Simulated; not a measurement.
Program: an electronic-structure code.

Input file:

```yaml
crystal:
  periodic: [false, false, false]
  atoms:
    - { symbol: Ga, position_ang: [0.166011, 0.026185, 0.574899] }
    - { symbol: Cl, position_ang: [-1.081517, -0.893085, 2.432665] }
    - { symbol: H, position_ang: [1.425192, -0.876785, 0.354968] }
    - { symbol: H, position_ang: [-0.849617, 0.761664, -0.361116] }
    - { symbol: F, position_ang: [0.316011, 0.126185, 0.574899] }
magnetization:
  spin_polarized: true
  initial_magnetization: 1
basis:
  gaussian: { orbitals: def2-SVP }
hamiltonian:
  xc: pbe
neb:
  order_check: false
  images: 3
  f_tol: 0.05
  max_iterations: 8
  climbing: true
  final_atoms:
    - { symbol: Ga, position_ang: [0.13394987, -0.27121529, -0.00356939] }
    - { symbol: Cl, position_ang: [-0.1369902, 0.27737284, 2.11130713] }
    - { symbol: H, position_ang: [1.34555338, -1.24016361, -0.22152007] }
    - { symbol: H, position_ang: [-0.92999797, 0.398766, -0.93817438] }
    - { symbol: F, position_ang: [-0.41251308, 0.83524006, 4.2619557] }
  initial_path: idpp
```

Launched with:

```bash
$ dft run input.yaml --threads 2 --pin off --max-ram 3072MiB --backend cpu --events-out ev --progress --plain --runs-dir out
```

Task: Is this a sound run?

Result: The last atom was typed 0.18 Å from the first. The program accepted the input, but its numbers aren't properties of this system. The run ended unconverged.

```
WARN: NEB end point (image 0): max|allowed force component| = 6.419e4 eV/Å (the criterion of neb.relax_end_points is 1.000e-2). That is over neb.f_tol: it is no minimum, so the barrier can be far off. Relax it first
NEB end point (image 4): max|allowed force component| = 8.669e-3 eV/Å (the criterion of neb.relax_end_points is 1.000e-2)
NEB iter   1: max|band force component| = 3.587e1 eV/Å  barrier→ = 0.0000 eV  barrier← = 7254.7879 eV  Δτ_max = 0.1979 Å  (662 SCF iters)
NEB iter   2: max|band force component| = 8.371e0 eV/Å  barrier→ = 0.0000 eV  barrier← = 7254.7879 eV  Δτ_max = 0.1940 Å  (203 SCF iters)
NEB iter   3: max|band force component| = 5.051e0 eV/Å  barrier→ = 0.0000 eV  barrier← = 7254.7879 eV  Δτ_max = 0.1961 Å  (137 SCF iters)
NEB iter   4: max|band force component| = 1.398e0 eV/Å  barrier→ = 0.0000 eV  barrier← = 7254.7879 eV  Δτ_max = 0.1079 Å  (100 SCF iters)
NEB iter   5: max|band force component| = 8.517e-1 eV/Å  barrier→ = 0.0000 eV  barrier← = 7254.7879 eV  Δτ_max = 0.1093 Å  (96 SCF iters)
NEB iter   6: max|band force component| = 7.613e-1 eV/Å  barrier→ = 0.0000 eV  barrier← = 7254.7879 eV  Δτ_max = 0.1845 Å  (98 SCF iters)
NEB iter   7: max|band force component| = 1.782e0 eV/Å  barrier→ = 0.0000 eV  barrier← = 7254.7879 eV  Δτ_max = 0.0887 Å  (102 SCF iters)
NEB iter   8: max|band force component| = 4.389e-1 eV/Å  barrier→ = -7255.1251 eV  barrier← = -0.3373 eV  CI = image 3  Δτ_max = 0.1807 Å  (98 SCF iters)
Error: NEB band did not converge after 8 iterations: max|band force component| = 4.39e-1 eV/Å (threshold 5.0e-2); raise `neb.max_iterations` in a new run, which can start from the last band evaluated (`neb.initial_path`, with `crystal.atoms` and `neb.final_atoms` set to its first and last images), …
```

Run time: the PBE/def2-SVP path search behind this (5 atoms in its input) lasted 64 s of wall time on 2 threads of Arm Neoverse V1, with a peak memory of 0.17 GiB. The host was shared, and the program was a development build.
